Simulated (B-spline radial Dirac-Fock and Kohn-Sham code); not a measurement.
**Binding energies of Bk⁸⁰⁺**

System: Bk⁸⁰⁺, configuration [Ne] 3s2 3p5; nuclear rms radius 5.8153 fm (A = 247).

Level of theory: ΔSCF Dirac-Fock with Breit, self-energy and vacuum polarisation, finite nucleus, configuration average; a radial finite-basis atomic code. No correlation. Energies are counted from the vacuum level. Subshells whose hole state is unreliable or did not converge are left out.

All terms are in eV, carry their sign (relaxation lowers the binding energy) and add up to the binding energy; ⟨r⟩ is the mean radius of the orbital in the initial state.

| subshell | −ε (Koopmans) | relaxation | Breit | self-energy | vacuum polarisation | binding energy | ⟨r⟩ (bohr) |
| --- | --- | --- | --- | --- | --- | --- | --- |
| 1s | 140024.2 | -41.73 | -576.89 | -425.83 | 115.17 | 139094.9 | 0.013 |
| 2s | 32666.4 | -8.85 | -72.93 | -73.87 | 19.39 | 32530.1 | 0.052 |
| 2p1/2 | 31846.3 | -12.40 | -118.18 | -9.05 | 2.84 | 31709.6 | 0.041 |
| 3s | 12900.3 | -1.07 | -17.90 | -19.69 | 5.17 | 12866.8 | 0.128 |
| 3p | 11671.6 | -1.12 | -19.08 | -2.83 | 0.21 | 11648.8 | 0.135 |

For the deepest level, K (1s), the Breit terms make up -0.415 % of the binding energy, QED -0.223 % and orbital relaxation -0.030 %.

Going to the tabulated ground configuration of the next ion removes an electron from M2,3 (3p), computed at 11648.8 eV. NIST lists 11190 ± 150 eV as the ionisation energy of this species (theoretical), -458.82 eV from the computed value. Where a p, d or f shell is open in either ion the computed value averages over both j values and all terms, while the table refers to the lowest levels; that difference holds spin-orbit splitting (largest in heavy or highly charged ions), term energies where several electrons share open shells, and correlation, and it can reach 10 % or more.
